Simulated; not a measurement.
Results of a calculation; reference values are marked as such.
Mc6+, 109 electrons, occupied as [Hg] 5f14 6p(1/2: 2, 3/2: 3) 6d10 (not the ground configuration).

Level of theory: Dirac Kohn-Sham, PBE, spin-unpolarised, spherical densities, finite nucleus; Fermi nuclear charge, rms radius 6.1 fm (estimated from 0.836 A^(1/3) + 0.57 fm) (a radial shooting solver on a logarithmic mesh with Libxc functionals).

Energy parts (eV):
total: -1386941.21
kinetic: 2044768.37
electron-nucleus: -3892672.39
Hartree: 481114.30
exchange-correlation: -20151.50

Orbitals (lengths in bohr, moments of r in powers of bohr; <r^-3> diverges for s and p1/2):
| orbital | occ. | eigenvalue (eV) | <r^-3> | <r^2> | <r> | <1/r> |
|---|---|---|---|---|---|---|
| 1s1/2 | 2 | -205967.4 | - | 0.0001280 | 0.009320 | 199.5 |
| 2s1/2 | 2 | -42472.54 | - | 0.001805 | 0.03817 | 54.06 |
| 2p1/2 | 2 | -41530.67 | - | 0.001140 | 0.02928 | 55.28 |
| 2p3/2 | 4 | -28881.91 | 82250 | 0.002288 | 0.04324 | 29.69 |
| 3s1/2 | 2 | -11508.45 | - | 0.01203 | 0.1017 | 18.75 |
| 3p1/2 | 2 | -11017.37 | - | 0.01041 | 0.09357 | 18.94 |
| 3p3/2 | 4 | -7944.863 | 22660 | 0.01638 | 0.1185 | 12.14 |
| 3d3/2 | 4 | -7146.902 | 4114 | 0.01195 | 0.1008 | 12.04 |
| 3d5/2 | 6 | -6641.046 | 2668 | 0.01344 | 0.1074 | 11.10 |
| 4s1/2 | 2 | -3386.669 | - | 0.05408 | 0.2183 | 7.932 |
| 4p1/2 | 2 | -3139.134 | - | 0.05209 | 0.2133 | 7.899 |
| 4p3/2 | 4 | -2255.953 | 6732 | 0.07591 | 0.2583 | 5.597 |
| 4d3/2 | 4 | -1865.397 | 1202 | 0.07168 | 0.2494 | 5.430 |
| 4d5/2 | 6 | -1727.219 | 749.5 | 0.07833 | 0.2611 | 5.091 |
| 4f5/2 | 6 | -1215.812 | 205.7 | 0.06642 | 0.2401 | 4.881 |
| 4f7/2 | 8 | -1174.799 | 185.2 | 0.06931 | 0.2455 | 4.755 |
| 5s1/2 | 2 | -958.2104 | - | 0.2072 | 0.4301 | 3.665 |
| 5p1/2 | 2 | -844.9170 | - | 0.2132 | 0.4353 | 3.577 |
| 5p3/2 | 4 | -587.1270 | 1960 | 0.3060 | 0.5221 | 2.687 |
| 5d3/2 | 4 | -420.6269 | 319.5 | 0.3407 | 0.5485 | 2.488 |
| 5d5/2 | 6 | -384.8191 | 195.0 | 0.3722 | 0.5735 | 2.349 |
| 5f5/2 | 6 | -186.5192 | 41.35 | 0.4854 | 0.6480 | 2.002 |
| 5f7/2 | 8 | -178.5361 | 36.62 | 0.5079 | 0.6629 | 1.951 |
| 6s1/2 | 2 | -245.5616 | - | 0.8266 | 0.8619 | 1.660 |
| 6p1/2 | 2 | -202.6771 | - | 0.9233 | 0.9095 | 1.557 |
| 6p3/2 | 3 | -143.9625 | 424.7 | 1.390 | 1.117 | 1.185 |
| 6d3/2 | 4 | -91.8655 | 52.54 | 1.983 | 1.329 | 0.9763 |
| 6d5/2 | 6 | -86.0933 | 31.23 | 2.192 | 1.398 | 0.9210 |

The highest occupied level is 6d5/2 at -86.093 eV. The electron density at the nucleus is 4.61e+07 e/bohr^3.

The calculation behind this took 0.27 s on one thread (processor not recorded).
